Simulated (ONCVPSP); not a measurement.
## indium ONCV: all-electron and pseudo phase curves

```
Element                 : In
Generator               : ONCVPSP 4.0.1
Type                    : optimised norm-conserving Vanderbilt (ONCV)
Functional              : PBE
Relativity              : scalar-relativistic
Frozen core             : [Kr]
Valence charge          : 13
Reference configuration : 4d10 5s2 5p1
Partial waves           : 5s: rc 2.00 bohr, ncon 4, nbas 7, qcut 2.6 1/bohr, 3 projectors, debl 0.6 Ha; 5p: rc 2.45 bohr, ncon 3, nbas 6, qcut 3.8 1/bohr, 1 projector; 4d: rc 1.10 bohr, ncon 3, nbas 7, qcut 8.7 1/bohr, local
Local potential         : the d channel
Core correction         : Teter function, fcfact 4.75, rcfact 1.5
```

The phase is arctan(r·R′/R) of the radial function R(r), unwrapped; energies in Ha, scanned from -2 to 5 Ha. A pole is an energy at which the radial function vanishes at the test radius. The pseudo phase is shifted by a multiple of π to meet the all-electron one at the reference energy, and phase errors are pseudo minus all-electron; the curves can meet again beyond the range given. Levels narrower than the energy grid can be missing from the lists of poles. Where the grid stepped over a known ghost or core level, its pole and its step of π were put in at the level’s energy.

Task: For each channel, where are the poles, and over which energies does the pseudopotential scatter like the atom?

Result:

```csv
channel,radius (bohr),reference energy (Ha),"poles, all-electron","poles, pseudo",unbroken range about the reference energy with phases within 0.05 rad,phase error 1 Ha above the reference energy (rad)
s,2.04,-0.30,2.01,"-1.74, 2.01",above -1.7,+0.000
p,2.48,-0.09,1.38,"-1.98, 1.29, 5.00",-1.9 to 1.9,-0.009
d,1.12,-0.68,3.23,3.28,the whole range,+0.001
```

Note: ghosts flagged at negative energy: s at -132.2 eV, s at -47.4 eV, p at -53.9 eV; GHOST(+) flagged for s at 257.3 eV. A true bound ghost makes a file unfit for plane-wave use.

Phases in the s channel:

```
E (Ha)  all-electron  pseudo
 -1.98         1.136   4.275
 -1.62         1.031   1.033
 -1.26         0.848   0.848
 -0.90         0.480   0.480
 -0.54        -0.197  -0.197
 -0.18        -0.824  -0.824
  0.18        -1.145  -1.145
  0.54        -1.311  -1.311
  0.90        -1.410  -1.410
  1.26        -1.477  -1.477
  1.62        -1.527  -1.527
  1.98        -1.568  -1.568
  2.34        -1.605  -1.605
  2.70        -1.641  -1.641
  3.06        -1.679  -1.679
  3.42        -1.724  -1.724
  3.78        -1.782  -1.781
  4.14        -1.867  -1.866
  4.50        -2.015  -2.012
  4.86        -2.341  -2.332
```

Time and hardware: the ONCVPSP run behind this took 3.8 s of wall time on one thread (processor not recorded).
